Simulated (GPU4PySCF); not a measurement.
Si(Ph)(OMe)3 (C9H14O3Si), SMILES CO[Si](OC)(c1ccccc1)OC.

Geometry optimised at ωB97X-D3(BJ)/def2-TZVP. The isomer is the one that the SMILES or the coordinates give; other isomers of the formula were not compared. One conformer was computed; it need not be the lowest.

Level of theory: TDA-M06-2X/def2-SVPD run with GPU4PySCF.

Vertical excitations. 

### Question
List the lowest excited states. (Estimate from the structure and the level; the computed values follow.)

### Answer

```json
[
 {"state": "S1", "energy (eV)": "5.56", "λ (nm)": "223", "f": "0.004", "main pairs": "HOMO→LUMO 56 %, HOMO−1→LUMO+1 42 %"},
 {"state": "S2", "energy (eV)": "6.47", "λ (nm)": "192", "f": "0.048", "main pairs": "HOMO−1→LUMO 62 %, HOMO→LUMO+1 34 %"},
 {"state": "S3", "energy (eV)": "6.62", "λ (nm)": "187", "f": "0.015", "main pairs": "HOMO−2→LUMO 83 %"},
 {"state": "S4", "energy (eV)": "6.95", "λ (nm)": "178", "f": "0.000", "main pairs": "HOMO−2→LUMO+1 78 %"},
 {"state": "S5", "energy (eV)": "7.08", "λ (nm)": "175", "f": "0.000", "main pairs": "HOMO→LUMO+2 73 %, HOMO→LUMO+3 22 %"},
 {"state": "S6", "energy (eV)": "7.16", "λ (nm)": "173", "f": "0.000", "main pairs": "HOMO−1→LUMO+2 75 %, HOMO−1→LUMO+3 20 %"},
 {"state": "S7", "energy (eV)": "7.46", "λ (nm)": "166", "f": "0.001", "main pairs": "HOMO−8→LUMO 63 %, HOMO−7→LUMO 30 %"},
 {"state": "S8", "energy (eV)": "7.47", "λ (nm)": "166", "f": "0.933", "main pairs": "HOMO→LUMO+1 43 %, HOMO−1→LUMO 23 %, HOMO−3→LUMO 23 %"},
 {"state": "S9", "energy (eV)": "7.52", "λ (nm)": "165", "f": "0.606", "main pairs": "HOMO−1→LUMO+1 50 %, HOMO→LUMO 36 %"},
 {"state": "S10", "energy (eV)": "7.67", "λ (nm)": "162", "f": "0.354", "main pairs": "HOMO−3→LUMO 66 %, HOMO→LUMO+1 13 %"},
 {"state": "S11", "energy (eV)": "7.74", "λ (nm)": "160", "f": "0.030", "main pairs": "HOMO−8→LUMO+1 49 %, HOMO−7→LUMO+1 22 %, HOMO→LUMO+5 11 %"},
 {"state": "S12", "energy (eV)": "7.85", "λ (nm)": "158", "f": "0.023", "main pairs": "HOMO−1→LUMO+3 17 %, HOMO−8→LUMO+1 12 %, HOMO−3→LUMO+2 11 %, HOMO→LUMO+5 11 %"},
 {"state": "T1", "energy (eV)": "4.51", "λ (nm)": "275", "f": "0", "main pairs": "HOMO−1→LUMO 66 %, HOMO→LUMO+1 29 %"},
 {"state": "T2", "energy (eV)": "4.87", "λ (nm)": "255", "f": "0", "main pairs": "HOMO→LUMO 85 %"},
 {"state": "T3", "energy (eV)": "4.96", "λ (nm)": "250", "f": "0", "main pairs": "HOMO→LUMO+1 68 %, HOMO−1→LUMO 30 %"},
 {"state": "T4", "energy (eV)": "5.34", "λ (nm)": "232", "f": "0", "main pairs": "HOMO−1→LUMO+1 85 %"}
]
```
Triplets are in the Tamm–Dancoff approximation.
